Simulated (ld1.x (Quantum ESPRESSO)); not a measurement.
Before and after: PAW potential for neptunium

neptunium (Np), PAW, made with ld1.x (Quantum ESPRESSO) 7.5 (PBE, scalar-relativistic). Core [Xe] 4f14 5d10, reference 5f5 6s2 6p6 6d0 7s2 7p0. Waves: 6s (bound): rcut 1.85, rcutus 1.95 bohr; 7s (bound): rcut 1.85, rcutus 1.95 bohr; 6p (bound): rcut 2.65, rcutus 2.90 bohr; 7p (bound, empty): rcut 2.65, rcutus 2.90 bohr; 6d (bound, empty): rcut 3.15, rcutus 3.70 bohr; 6d channel at 4.15 Ry: rcut 3.15, rcutus 3.70 bohr; 5f (bound): rcut 1.40, rcutus 1.75 bohr; 5f channel at 0.85 Ry: rcut 1.40, rcutus 1.75 bohr. Local part: all-electron potential smoothed inside 3.05 bohr (lloc = -2). Core correction: a·sin(br)/r model core, default radius (ld1.x builds one for every PAW set, though the input has nlcc=.false.). Augmentation charge: BESSEL, radius 1.50 bohr.

All-electron outer shells of the reference configuration (PBE, scalar-relativistic, ld1.x):

| shell | level (eV) | outermost node (bohr) | outermost maximum (bohr) |
| --- | --- | --- | --- |
| 5p | -213.22 | 0.40 | 0.69 |
| 5d | -100.71 | 0.42 | 0.78 |
| 6s | -47.19 | 0.76 | 1.32 |
| 6p | -21.87 | 0.87 | 1.60 |
| 7s | -3.83 | 1.73 | 3.55 |
| 6d | -1.46 | 1.05 | 2.50 |
| 5f | -1.40 | 0.43 | 1.03 |
| 7p | -0.99 | 2.22 | 5.17 |

Change: core correction a·sin(br)/r model core inside 1.84 bohr.

Cutoffs: the cutoffs (Ry, on a coarse ladder) from which the occupation-weighted sum of valence levels, in a spherical-Bessel basis at the reference potential, stays within 10 and 1 mRy of its value at 400 Ry; they do not see the model core or the augmentation charge, which bear on the density cutoff. Errors are all-electron minus pseudo energies relative to the spin-unpolarised reference configuration.

Problem. What does the change do?

Solution. The potential gets neither clearly harder nor softer (45 Ry and 70 Ry → 45 Ry and 70 Ry); of the 7 tests that both files solve, the error grows in 2 and shrinks in 1 by more than 15 % and 0.3 meV (median size 46.4 → 50.3 meV); neither file shows a bound ghost. The default core radius of the base comes out at 1.07 bohr. A wider model core is smoother and lowers the density cutoff, which this test does not measure.

| quantity | base | changed |
| --- | --- | --- |
| cutoff, loose | 45 Ry | 45 Ry |
| cutoff, tight | 70 Ry | 70 Ry |
| bound ghosts | none | none |
| error for 5f4 6s2 6p6 6d1 7s2 7p0, meV [ΔE 0.98 eV] | +55 | +59 |
| error for 5f4 6s2 6p6 6d1 7s1 7p0, meV [ΔE 7.79 eV] | +36 | +39 |
| error for 5f4 6s2 6p6 6d1 7s0 7p0, meV [ΔE 20.05 eV] | +2.4 | +6.6 |
| error for 5f4 6s2 6p6 6d0 7s2 7p1, meV [ΔE 2.54 eV] | +195 | +225 |
| error for 5f4 6s2 6p6 6d1 7s1.5 7p0, meV [ΔE 3.74 eV] | +46 | +50 |
| error for 5f4 6s2 6p6 6d1 7s1 7p1, meV [ΔE 4.25 eV] | +90 | +102 |
| error for 5f4 6s2 6p6 6d2 7s0 7p0, meV [ΔE 9.44 eV] | -3.6 | -2.3 |
| s: phases at 4.00 bohr within 0.05 rad from the reference energy up to (Ry; the scan ends near 5) | n/a | n/a |
| p: phases at 4.00 bohr within 0.05 rad from the reference energy up to (Ry; the scan ends near 5) | 2.8 | 2.8 |
| d: phases at 4.00 bohr within 0.05 rad from the reference energy up to (Ry; the scan ends near 5) | 0.9 | 0.9 |
| f: phases at 4.00 bohr within 0.05 rad from the reference energy up to (Ry; the scan ends near 5) | 3.3 | 3.3 |
| lowest overlap eigenvalue by channel | s 0.33, p 0.08, d 0.89, f 1.00 | s 0.33, p 0.08, d 0.89, f 1.00 |

Timing: of two timed runs behind this, the shorter took 4.1 s of wall time and the longer 4.2 s, on one thread (processor not recorded).
